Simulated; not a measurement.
Reactions of CH$_{2}$AlClFN, SMILES `N=[C](Cl)[AlH][F]`.

Calculated with an electronic-structure code (gas phase, PBE0-D4/def2-TZVP geometries, no zero-point term in ΔE). CCSD(T)/CBS is the MP2 limit (def2-TZVPP, def2-QZVPP) plus CCSD(T) − MP2 in def2-TZVPP, frozen cores. This one scheme is used for every species. Each species was taken in one conformer, which may not be the lowest. Close contacts that the SMILES don't draw, and that count in the energies: Al···F 1.96 Å in `FC[S][AlH][F]`.

(1) Order these by ΔE at CCSD(T)/CBS, lowest first. (An estimate is asked.)
A. `N=[C](Cl)[AlH][F]` + `CC(C)N` → `CC(C)[NH][AlH][F]` + `N=CCl`
B. `N=[C](Cl)[AlH][F]` + H₂O → `N=C(O)Cl` + `[F][AlH2]`
C. `N=[C](Cl)[AlH][F]` + `CBC` → `C[BH][AlH][F]` + `CC(=N)Cl`
D. `N=[C](Cl)[AlH][F]` + H–F → `[F][AlH][F]` + `N=CCl`
E. `N=[C](Cl)[AlH][F]` + H₂ → `[F][AlH2]` + `N=CCl`
F. `N=[C](Cl)[AlH][F]` + `FCS` → `FC[S][AlH][F]` + `N=CCl`
G. `N=[C](Cl)[AlH][F]` + NH₃ → `N=[C](N)[AlH][F]` + HCl
H. `N=[C](Cl)[AlH][F]` + `[SiH3]NC=S` → `[F][AlH][NH][SiH3]` + `N=C(Cl)C=S`

Largest T1 diagnostic: 0.017, for `[SiH3]NC=S`.

## Answers

(1) D (-1.75 eV), F (-1.16 eV), A (-0.81 eV), H (-0.64 eV), G (-0.13 eV), E (+0.01 eV), B (+0.43 eV), C (+0.66 eV).

Wall times of runs on species here: PBE0-D4/def2-TZVP vibrational analysis (20 runs), 0.15 s to 3.1 min each. They ran on 2 to 4 threads of various AMD EPYC, Arm Neoverse and Intel Xeon processors (where recorded). Some shared hosts; development build.
